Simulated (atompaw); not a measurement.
Pseudopotential generation for As (Z = 33): PAW (atompaw), PBE, scalar-relativistic.

atompaw 4.2.0.5 input, output lines left out:

```
As 33
GGA-PBE scalarrelativistic loggrid 1500 logderivrange -3 5 201
4 4 3 0 0 0
4 1 3
0 0 0
c
c
c
v
c
c
v
c
1
1.75 1.45 1.55 1.65
y
0.35
n
y
2.25
n
custom rrkj vanderbiltortho sinc
2 -0.5 troulliermartins
1.75
1.75
1.75
1.75
```

Q: Does this generation succeed?

A: No. atompaw 4.2.0.5 stopped with "atompaw: The overlap operator has at least one negative eigenvalue!": the overlap operator built from these waves and projectors is not positive definite.

Timing: the atompaw run behind this lasted 5.7 s of wall time on one thread (processor not recorded).
